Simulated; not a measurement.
Results of a calculation; reference values are marked as such.
At2+, configuration [Xe] 4f13.5 5d10 6s2 6p3.5 (fractional occupations, a model configuration).

Level of theory: Dirac Kohn-Sham, PBE, spin-unpolarised, spherical densities, finite nucleus; open shells fill j = l - 1/2 first; Fermi nuclear charge, rms radius 5.5391 fm (a radial shooting solver on a logarithmic mesh with Libxc functionals).

Energy parts (eV):
part                       energy
total                  -623550.02
kinetic                 735185.52
electron-nucleus      -1583444.65
Hartree                 235983.96
exchange-correlation    -11274.85

Orbitals (lengths in bohr, moments of r in powers of bohr; <r^-3> diverges for s and p1/2; r(max) is where P^2 peaks; r(90%) holds 90 % of the orbital's charge):
orbital	occ.	eigenvalue (eV)	<r^-3>	r(max)	<r>	r(90%)
1s1/2	2	-95701.18	-	0.009301	0.01529	0.0281
2s1/2	2	-17359.95	-	0.05456	0.06360	0.100
2p1/2	2	-16704.42	-	0.03965	0.05196	0.0872
2p3/2	4	-14104.90	26570	0.04771	0.06126	0.0995
3s1/2	2	-4259.468	-	0.1536	0.1653	0.244
3p1/2	2	-3960.503	-	0.1428	0.1559	0.235
3p3/2	4	-3374.504	6370	0.1590	0.1728	0.259
3d3/2	4	-2884.522	1123	0.1231	0.1498	0.233
3d5/2	6	-2761.303	901.3	0.1275	0.1549	0.239
4s1/2	2	-1025.605	-	0.3438	0.3627	0.520
4p1/2	2	-894.0208	-	0.3407	0.3627	0.526
4p3/2	4	-747.1075	1608	0.3729	0.3975	0.575
4d3/2	4	-533.0350	260.5	0.3627	0.3989	0.593
4d5/2	6	-505.5673	204.1	0.3723	0.4098	0.608
4f5/2	6	-226.8206	47.07	0.3244	0.4120	0.647
4f7/2	7.5	-220.2406	44.47	0.3287	0.4178	0.656
5s1/2	2	-209.8059	-	0.7342	0.7847	1.11
5p1/2	2	-162.3800	-	0.7636	0.8283	1.19
5p3/2	4	-131.9104	330.2	0.8368	0.9120	1.31
5d3/2	4	-63.8590	39.79	0.9391	1.080	1.60
5d5/2	6	-59.7523	30.58	0.9660	1.115	1.65
6s1/2	2	-38.0122	-	1.674	1.862	2.67
6p1/2	2	-26.4756	-	1.888	2.146	3.11
6p3/2	1.5	-22.5328	41.84	2.102	2.390	3.46

The highest occupied level is 6p3/2 at -22.533 eV. The density falls to 0.001 e/bohr^3 at r = 4.00 bohr. Summed over all electrons, <r^2> = 54.84 bohr^2, which gives a Langevin (diamagnetic) susceptibility term of -43.4 x 10^-6 cm^3/mol.

Timing: the run behind this took 0.16 s of wall time on one thread (processor not recorded).
